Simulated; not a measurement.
Consider the cleavage of the Si–Si bond: `B[SiH2][SiH](C)F` + `C=N` → `B[SiH2]N=C` + `C[SiH2]F`.

Isolated molecules relaxed with PBE0-D4/def2-TZVP; ΔE leaves out vibrations. CCSD(T)/CBS adds triple-zeta CCSD(T) − MP2 to the extrapolated MP2 energy (def2 sets, frozen cores). This one scheme is used for every species. Each species was taken in one conformer, which may not be the lowest.

```
           species  CCSD(T)/def2-TZVPP energy (Eh)
`B[SiH2][SiH](C)F`                      -745.51189
             `C=N`                       -94.47530
      `B[SiH2]N=C`                      -410.09273
        `C[SiH2]F`                      -429.90582
```

Task: Work out ΔE.

Result: ΔE = (-410.09273) + (-429.90582) − (-745.51189) − (-94.47530) = -0.01136 Eh = -29.8 kJ/mol. CCSD(T)/CBS gives -30.1 kJ/mol.

Task: What do rigid-rotor, harmonic-oscillator terms from PBE0-D4/def2-TZVP frequencies (298.15 K, 1 bar) make of the CCSD(T)/CBS value? (Best estimate.)

Result: Computed: ΔZPE = -5.8 kJ/mol, ΔH = -38.2 kJ/mol, ΔS = -7 J/(mol·K), ΔG = -36.0 kJ/mol. Modes under 50 cm⁻¹ make the entropy rough.

Largest T1 diagnostic among the species: 0.013.

From r2SCAN to r2SCAN0 (25 % exact exchange), in def2-TZVPP and without D4, ΔE moves by −3.6 kJ/mol. Leaving LDA and LC-ωPBE aside and taking each functional with its dispersion term where it has one, the values, not all of them listed here, spread over 27.4 kJ/mol, from BHLYP-D4 to PBE-D4.

Wall times of runs on species here (5 to 13 atoms): PBE-D4/def2-TZVPP single point (4 runs), 1.2 to 2.5 s each; BHLYP-D4/def2-TZVPP single point (4 runs), 1.1 to 3.2 s each; PBE0-D4/def2-TZVP relaxation (4 runs), 8.5 s to 1.9 min each; PBE0-D4/def2-TZVP vibrational analysis (4 runs), 11 s to 2.6 min each. They ran on 2 to 4 threads of AMD EPYC 7B13 or AMD EPYC 7R13 (where recorded). Some hosts were shared, so the times are rough. The program was a development build.
